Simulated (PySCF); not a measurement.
Compound: C5H7O2S (doublet state).
SMILES with atom numbers: `[H]/[C:1]=[CH:2]\[CH2:3][S:4](=[O:5])(=[O:6])[CH:7]=[CH2:8]` (hydrogens: H9 on C1; H10 on C2; H11, H12 on C3; H13 on C7; H14, H15 on C8)

Cartesian coordinates in Å at the GFN2-xTB level; atoms count from 1:
```
atom  x, y, z in Å
C1    -2.4438    0.6875   -0.4672
C2    -1.8595   -0.1489    0.3239
C3    -0.8309   -1.1730   -0.0673
S4     0.7434   -0.7269    0.7594
O5     1.7667   -1.6040    0.2574
O6     0.5158   -0.6848    2.1774
C7     1.0706    0.9449    0.1849
C8     2.0048    1.1456   -0.7159
H9    -2.4778    0.9537   -1.4972
H10   -2.0588   -0.1492    1.3903
H11   -1.0893   -2.1638    0.3001
H12   -0.6307   -1.1957   -1.1343
H13    0.4660    1.6975    0.6574
H14    2.2614    2.1225   -1.0928
H15    2.5577    0.3025   -1.0980
```

The hyperfine couplings belong to this conformer and change with its torsions.

The calculation used UKS B3LYP, pcH-1 on C H O S, non-relativistic, mean-field spin-orbit, GIAO (PySCF 2.14.0). Geometry: GFN2-xTB, one conformer, isolated molecule. A GFN2-xTB geometry isn't a minimum of the functional, and hyperfine couplings can be far from their values at a DFT geometry. No stability test was run, so a lower SCF solution isn't excluded.

Principal values of hyperfine tensors in MHz (contact, dipolar and spin–orbit terms together), for some of the nuclei:

```tsv
atom	isotope	A1	A2	A3
C1	13C	233.86	256.28	461.05
H10	1H	112.08	113.49	130.67
C3	13C	77.48	77.92	100.41
C2	13C	-27.75	-5.73	7.50
H11	1H	-9.86	-7.44	0.04
H12	1H	-11.55	-7.24	1.73
S4	33S	-4.36	-3.32	-3.22
O5	17O	-2.99	-0.59	-0.34
```

Task: Split each tensor into its isotropic and traceless parts, and turn a_iso into mT with g = 2.0022.

Result: a_iso = (A1 + A2 + A3)/3, Ti = Ai − a_iso; 1 mT corresponds to 28.023 MHz. The tensors hold a spin–orbit part: the run splits a_iso into a_FC + a_SO, and T includes its anisotropic share.

```json
{"atom": "C1", "a_iso (MHz)": "317.06", "a_FC": "317.19", "a_SO": "-0.13", "a_iso (mT)": "11.314", "T1": "-83.20", "T2": "-60.78", "T3": "143.98"}
{"atom": "H10", "a_iso (MHz)": "118.75", "a_FC": "118.75", "a_SO": "0.00", "a_iso (mT)": "4.237", "T1": "-6.66", "T2": "-5.26", "T3": "11.92"}
{"atom": "C3", "a_iso (MHz)": "85.27", "a_FC": "85.29", "a_SO": "-0.02", "a_iso (mT)": "3.043", "T1": "-7.79", "T2": "-7.35", "T3": "15.14"}
{"atom": "C2", "a_iso (MHz)": "-8.66", "a_FC": "-8.66", "a_SO": "0.00", "a_iso (mT)": "-0.309", "T1": "-19.09", "T2": "2.93", "T3": "16.16"}
{"atom": "H11", "a_iso (MHz)": "-5.75", "a_FC": "-5.75", "a_SO": "0.00", "a_iso (mT)": "-0.205", "T1": "-4.11", "T2": "-1.68", "T3": "5.79"}
{"atom": "H12", "a_iso (MHz)": "-5.68", "a_FC": "-5.68", "a_SO": "0.00", "a_iso (mT)": "-0.203", "T1": "-5.87", "T2": "-1.55", "T3": "7.42"}
{"atom": "S4", "a_iso (MHz)": "-3.63", "a_FC": "-3.64", "a_SO": "0.01", "a_iso (mT)": "-0.130", "T1": "-0.72", "T2": "0.31", "T3": "0.41"}
{"atom": "O5", "a_iso (MHz)": "-1.31", "a_FC": "-1.30", "a_SO": "0.00", "a_iso (mT)": "-0.047", "T1": "-1.68", "T2": "0.72", "T3": "0.96"}
```

Task: What spin density at the nucleus of C2 lies behind its contact coupling (g_N = 1.40482)?

Result: a_FC = 800.24 MHz bohr³ × g_N × ρ(0)/(2S). With a_FC = -8.66 MHz and 2S = 1, ρ(0) = -0.007706 bohr⁻³.

Task: H9 (1H, g_N = 5.58569) isn't in the table. Its spin density at the nucleus is 0.007352 bohr⁻³. What is its contact coupling?

Result: By the same relation, a_FC = 32.9 MHz. Its full tensor has the principal values -0.22, 25.88, 72.93 MHz.

Task: Which nucleus of the table has the largest anisotropic coupling, and what is its form?

Result: C1: -83.2, -60.8, 144.0 MHz (the dipolar term alone has -83.1, -60.8, 143.9), rhombic: the two smaller values differ by 16 % of the largest.

Task: What first-order splitting does C1 cause when the field lies along A1, A2 or A3 of its tensor (g taken as isotropic, no quadrupole term)?

Result: 2 lines (I = 1/2), spaced by |A_i|/(g × 13.996): 8.35, 9.15, 16.45 mT along the axes of A1, A2 and A3.

The run took 1.7 min of wall time (with the writing of density and orbital grids) on one thread of an Arm Neoverse V1, shared host, and the process peaked at 0.97 GiB of memory.
